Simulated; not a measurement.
Ln(CH2SiH3)3: PBE0-D4/def2-SVP single points on relaxed structures, gas phase. Core potentials for Ce, Dy, Er, Gd, Ho, Nd, Pr, Sm, Tb, Tm, Yb, no spin–orbit coupling. HOMO and LUMO are taken over both spins. With an open 4f shell the SCF may have ended above the lowest state. The structures are stationary points that may keep the symmetry of their start. Remarks come from the PBE and PBE0 runs and from stability tests at other levels; not every state was tested.

Question: Estimate the order by LUMO (eV), lowest first.
A. Sm(CH2SiH3)3 (C3H15Si3Sm) (sextet)
B. Yb(CH2SiH3)3 (C3H15Si3Yb) (doublet)
C. Gd(CH2SiH3)3 (C3H15GdSi3) (octet)
D. Pr(CH2SiH3)3 (C3H15PrSi3) (triplet)
E. Nd(CH2SiH3)3 (C3H15NdSi3) (quartet)
F. Ce(CH2SiH3)3 (C3H15CeSi3) (doublet)
G. Tm(CH2SiH3)3 (C3H15Si3Tm) (triplet)
H. Dy(CH2SiH3)3 (C3H15DySi3) (sextet)

Answer: B (-3.56), A (-3.47), G (-2.83), E (-2.08), D (-1.62), C (-1.47), H (-1.40), F (-1.29).

In full:

```
                  species  atoms    state            geometry  HOMO (eV)  LUMO (eV)  gap (eV)  point group (within 0.1 Å)                              remarks
Ce(CH2SiH3)3 (C3H15CeSi3)     22  doublet  r2SCAN-D4/def2-SVP      -6.22      -1.29      4.93                           –                                    –
Pr(CH2SiH3)3 (C3H15PrSi3)     22  triplet  r2SCAN-D4/def2-SVP      -6.52      -1.62      4.90                           –                                    –
Nd(CH2SiH3)3 (C3H15NdSi3)     22  quartet  r2SCAN-D4/def2-SVP      -6.43      -2.08      4.35                           –                                    –
Sm(CH2SiH3)3 (C3H15Si3Sm)     22   sextet    PBE0-D4/def2-SVP      -6.42      -3.47      2.95                           –  spin-contaminated (⟨S²⟩ up to 9.07)
Gd(CH2SiH3)3 (C3H15GdSi3)     22    octet  r2SCAN-D4/def2-SVP      -6.52      -1.47      5.04                           –                                    –
Tb(CH2SiH3)3 (C3H15Si3Tb)     22   septet  r2SCAN-D4/def2-SVP      -6.57      -1.51      5.07                           –                                    –
Dy(CH2SiH3)3 (C3H15DySi3)     22   sextet     PBE-D4/def2-SVP      -6.59      -1.40      5.18                           –                                    –
Ho(CH2SiH3)3 (C3H15HoSi3)     22  quintet     PBE-D4/def2-SVP      -6.61      -1.38      5.22                           –                                    –
Er(CH2SiH3)3 (C3H15ErSi3)     22  quartet     PBE-D4/def2-SVP      -6.62      -1.48      5.14                           –                                    –
Tm(CH2SiH3)3 (C3H15Si3Tm)     22  triplet     PBE-D4/def2-SVP      -6.35      -2.83      3.52                           –                                    –
Yb(CH2SiH3)3 (C3H15Si3Yb)     22  doublet  r2SCAN-D4/def2-SVP      -6.36      -3.56      2.80                           –                                    –
```

The gap (eV) runs from 2.80 (Yb(CH2SiH3)3) to 5.22 (Ho(CH2SiH3)3).

Run times: 33 of the runs behind this (inputs of 22 atoms) took 7 s to 74 min of wall time each (median 5.1 min), on 4 to 6 threads of various AMD EPYC, Arm Neoverse and Intel Xeon processors. Of these: PBE0-D4/def2-SVP single point (11 runs), 7 s to 3.4 min each on 4 to 6 threads; PBE0-D4/def2-SVP relaxation, 5.1 min on 4 threads; PBE-D4/def2-SVP relaxation (4 runs), 6.1 to 23 min each on 4 threads; r2SCAN-D4/def2-SVP relaxation (6 runs), 2.8 to 74 min each on 4 to 6 threads. Launch command of the longest: `dft run in.yaml --threads 4 --pin off --events-out ev --progress --plain --max-ram 6963MiB`. This isn't a like-for-like benchmark. The hosts were shared, so the times are rough. The program was a development build.
